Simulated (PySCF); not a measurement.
A PySCF script (with the pyscf-properties extension) for the NMR shieldings of `InChI=1S/C3H4ClF3Ge/c1-2-3(4)8(5,6)7/h2-3H,1H2/t3-/m0/s1`, on a GFN2-xTB geometry:

```python
import basis_set_exchange as bse
import numpy as np
from pyscf import gto, dft
from pyscf.prop import nmr

atoms = """
C     2.055491   -0.352844    0.518184
C     1.112029   -0.176769   -0.391988
C     0.001869    0.786265   -0.220476
Cl   -0.213546    1.812895   -1.647040
Ge   -1.790720   -0.199231    0.065144
F    -2.068130   -0.804298    1.675969
F    -2.035559   -1.613911   -0.908188
F    -3.228717    0.712081   -0.260405
H     2.067437    0.200591    1.442941
H     2.853149   -1.058890    0.368260
H     1.108612   -0.735122   -1.317969
H     0.139282    1.428546    0.649540
"""
names = dict.fromkeys(["C", "Cl", "Ge", "F", "H"], "pcSseg-1")
basis = {el: gto.basis.parse(bse.get_basis(n, elements=[el], fmt="nwchem")) for el, n in names.items()}
mol = gto.M(atom=atoms, basis=basis, charge=0, verbose=0)
mf = dft.RKS(mol, xc="PBE0")
mf.grids.level = 2
mf.grids.alignment = dft.numint.BLKSIZE   # the property module wants whole blocks of grid points
mf.conv_tol = 1e-9
mf.kernel()

calc = nmr.RKS(mf)   # GIAO
C = mf.mo_coeff
Co = C[:, mf.mo_occ > 0]
resp = mf.gen_response(singlet=True, hermi=2)
def vind(x):   # induced exchange potential for any number of trial vectors
    d = np.einsum("pi,xij,qj->xpq", C, 2 * x.reshape(-1, C.shape[1], Co.shape[1]), Co, optimize=True)
    return np.einsum("xpq,pi,qj->xij", resp(d - d.transpose(0, 2, 1)), C, Co, optimize=True).ravel()
mo1, _ = nmr.rhf.solve_mo1(calc, with_cphf=vind)
sigma = calc.kernel(mo1)
for i, s in enumerate(sigma):   # ppm
    w = np.linalg.eigvalsh((s + s.T) / 2)
    print("%2d %-2s iso %8.1f  s11 %8.1f  s22 %8.1f  s33 %8.1f" % (i, mol.atom_pure_symbol(i), w.mean(), *w))
```

Task: What does it print?

Result: 
```
 0 C  iso     57.7  s11    -54.8  s22     66.0  s33    162.1
 1 C  iso     46.2  s11    -72.1  s22     62.7  s33    148.1
 2 C  iso    120.9  s11    103.6  s22    127.0  s33    132.2
 3 Cl iso    791.0  s11    595.4  s22    731.9  s33   1045.8
 4 Ge iso   1432.6  s11   1369.0  s22   1432.4  s33   1496.3
 5 F  iso    312.5  s11    241.5  s22    286.8  s33    409.3
 6 F  iso    324.3  s11    266.5  s22    291.4  s33    415.0
 7 F  iso    318.7  s11    240.9  s22    307.9  s33    407.3
 8 H  iso     25.9  s11     21.7  s22     25.2  s33     30.7
 9 H  iso     25.9  s11     23.0  s22     24.8  s33     29.9
10 H  iso     25.3  s11     22.9  s22     24.1  s33     29.0
11 H  iso     27.0  s11     23.4  s22     26.3  s33     31.1
```

These numbers come from an equivalent density-fitted implementation of the same equations, which agrees with the script to about 0.01 ppm for H and up to a few tenths of a ppm for heavy atoms, so last digits may differ.

Relativistic effects, spin–orbit coupling among them, are left out; they matter for Ge and for the light atoms bonded to it.

Size and cost of the density-fitted run: 187 basis functions, 58 s wall time on 1 thread of an Arm Neoverse N1, shared host; peak memory 0.79 GiB.
